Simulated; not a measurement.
Results of a calculation; reference values are marked as such.
All-electron atom: the hafnium ion Hf3+ in [Xe] 4f14 5d1 (the NIST ground configuration). Code: a radial shooting solver on a logarithmic mesh with Libxc functionals. Model: Dirac Kohn-Sham, PBE, spin-unpolarised, spherical densities, finite nucleus; open shells fill j = l - 1/2 first; Fermi nuclear charge, rms radius 5.347 fm.

X-ray form factor f0, the Fourier transform of the density (f0(0) = 69):

| sin(theta)/lambda (1/angstrom) | f0 (electrons) |
|---|---|
| 0.05 | 68.390 |
| 0.1 | 66.660 |
| 0.15 | 64.064 |
| 0.2 | 60.919 |
| 0.25 | 57.517 |
| 0.3 | 54.084 |
| 0.4 | 47.648 |
| 0.5 | 42.106 |
| 0.6 | 37.424 |
| 0.8 | 29.993 |
| 1 | 24.514 |
| 1.25 | 19.884 |
| 1.5 | 17.007 |
| 2 | 13.475 |

The run behind this took 0.24 s on one thread (processor not recorded).
